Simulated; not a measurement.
Input for the program: SC-NEVPT2 on CASSCF(2,2)/cc-pV(T+d)Z on AlH6N (SMILES N.[AlH3]), a point of a bond scan (R = 4.311 Å). Files ending in .json are basis or fitting sets from the Basis Set Exchange.

Input:
```yaml
crystal:
  periodic: [false, false, false]
  atoms:
    - {symbol: Al, position_ang: [-0.64629367, -0.10850671, 0.47668646]}
    - {symbol: H, position_ang: [1.27981243, -2.01702377, 3.82780628]}
    - {symbol: H, position_ang: [-1.09282390, 1.41419768, 0.65274904]}
    - {symbol: H, position_ang: [-1.52516027, -1.02710612, -0.48912127]}
    - {symbol: N, position_ang: [1.00801484, 0.16923634, -0.74348094]}
    - {symbol: H, position_ang: [0.74688664, 0.62277528, -1.61427258]}
    - {symbol: H, position_ang: [1.44479821, -0.71874870, -0.97340799]}
    - {symbol: H, position_ang: [1.70493426, 0.75017962, -0.28634659]}
basis:
  gaussian:
    orbitals: cc-pV_T+d_Z.json
    pivot_positions_ang: [[-0.64629367, -0.10850671, 0.47668646], [1.27981243, -2.01702377, 3.82780628], [-1.09282390, 1.41419768, 0.65274904], [-1.52516027, -1.02710612, -0.48912127], [1.00801484, 0.16923634, -0.74348094], [0.74688664, 0.62277528, -1.61427258], [1.44479821, -0.71874870, -0.97340799], [1.70493426, 0.75017962, -0.28634659]]
magnetization: {spin_polarized: false}
correlation: {method: sc_nevpt2, electrons: outside_noble_gas, active_space: {window: {electrons: 2, orbitals: 2}}}
output: {orbitals: {seedname: ./end}}
```

Output:

```
WARN dft: RAYON_NUM_THREADS=1 ignored (pool sized by the plan → 1); use --threads N
Functional definition: HF
integrals: 0.12 GiB planned
989 factors; integrals over basis functions are off by at most 3.6e-4 eV
mean field: 0.31 GiB planned
mean field evaluation 1: about -8152.6594 eV, gradient 2.7e1 eV
mean field evaluation 2: about -8152.6594 eV, gradient 2.7e1 eV
mean field evaluation 4: about -8155.5213 eV, gradient 2.6e0 eV
mean field evaluation 8: about -8155.5544 eV, gradient 2.3e-2 eV
mean field -8155.55439557 eV, -299.7110960038 hartree, gradient 1.7e-6 eV, S^2 0.000000; 0 other end points of the search recorded, 0 dependent functions left out; unrestricted orbitals would lower it
reference -8155.55439557 eV, -299.7110960038 hartree; 13, 13 occupied and 140, 140 virtual orbitals, 989 factors
configuration interaction: 0.23 GiB planned
configuration interaction: 0.00 GiB planned
state -8157.86068390 eV, -299.7958505367 hartree
state -8157.86068390 eV, -299.7958505367 hartree; corrected -8166.29937912 eV, -300.1059668660 hartree
Total energy: -8166.29937912 eV, -300.1059668660 hartree
```

The run converged.

Cost: about 6 core-seconds (a rough figure).
